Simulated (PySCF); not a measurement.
Compound: C3H5BN2.
Structure used (PBE0-D3(BJ)/def2-SVP), in Å, numbered top down from 1:
```xyz
11
C3H5BN2 angstrom
B      2.0111   -0.5415   -0.0801
N      0.4937   -0.6111   -0.2184
C     -0.6503   -0.6697   -0.3205
C     -2.0984   -0.7820   -0.4376
C     -2.7356    0.4603   -0.8710
N     -3.2573    1.4324   -1.2129
H      2.2491   -0.8576    1.0769
H      2.4521   -1.3354   -0.8987
H      2.3087    0.6178   -0.3294
H     -2.5130   -1.0857    0.5392
H     -2.3378   -1.5867   -1.1540
```

The calculation used core-valence-separated Tamm–Dancoff BHandHLYP/aug-pcX-1 (pcseg-1 on H) in PySCF, non-relativistic, gas phase, PBE0-D3(BJ)/def2-SVP geometry. The energies are unshifted.

The lowest roots of each edge with f over 0.003 (five at most, numbered afresh; weaker and dark ones are left out), with transition dipoles (au) in the frame of the coordinates:

```csv
root,edge,E (eV),μx,μy,μz
1,C,284.09,0.0812,0.0436,-0.0044
2,C,284.22,-0.0093,0.0265,0.0896
3,C,284.37,0.0013,-0.0924,0.0274
4,C,284.46,0.0098,-0.0277,-0.0939
5,C,286.91,-0.0212,0.0256,-0.0098
6,N,397.15,-0.0722,-0.0381,0.0038
7,N,397.40,0.0081,-0.0230,-0.0777
8,N,398.09,-0.0018,0.0765,-0.0228
9,N,398.28,-0.0079,0.0224,0.0758
10,N,401.99,-0.0149,0.0111,-0.0048
11,B,189.79,0.0366,0.0135,-0.0005
12,B,189.86,0.0033,-0.0094,-0.0339
13,B,189.96,0.0166,0.0229,-0.0048
14,B,190.26,-0.0364,0.0265,-0.0116
```

What are the oscillator strengths?

f = (2/3) ΔE |μ|², with ΔE in hartree (27.2114 eV):

| root | ΔE (Eh) | \|μ\|² (au) | f | core hole on |
| --- | --- | --- | --- | --- |
| 1 | 10.4402 | 0.008514 | 0.059 | C5 |
| 2 | 10.4447 | 0.008817 | 0.061 | C5 |
| 3 | 10.4505 | 0.009290 | 0.065 | C3 |
| 4 | 10.4539 | 0.009681 | 0.067 | C3 |
| 5 | 10.5437 | 0.001201 | 0.008 | C5 |
| 6 | 14.5950 | 0.006679 | 0.065 | N6 |
| 7 | 14.6043 | 0.006632 | 0.065 | N6 |
| 8 | 14.6295 | 0.006375 | 0.062 | N2 |
| 9 | 14.6366 | 0.006310 | 0.062 | N2 |
| 10 | 14.7729 | 0.000368 | 0.004 | N6 |
| 11 | 6.9747 | 0.001522 | 0.007 | B1 |
| 12 | 6.9772 | 0.001248 | 0.006 | B1 |
| 13 | 6.9808 | 0.000823 | 0.004 | B1 |
| 14 | 6.9920 | 0.002162 | 0.010 | B1 |

Molecules are fixed in this frame and the field points along (1, 0, −1)/√2. What effective strengths 3 f cos²θ do the roots have (θ between field and μ)?

root 1 (C5): 0.076, root 2 (C5): 0.102, root 3 (C3): 0.007, root 4 (C3): 0.112, root 5 (C5): 0.001, root 6 (N6): 0.084, root 7 (N6): 0.108, root 8 (N2): 0.006, root 9 (N2): 0.103, root 10 (N6): 0.002, root 11 (B1): 0.010, root 12 (B1): 0.010, root 13 (B1): 0.003, root 14 (B1): 0.004. Averaged over all orientations cos²θ is 1/3, which gives f back.

Timing: the PySCF run behind this (11 atoms in its input) took 44 s on one thread (processor not recorded).
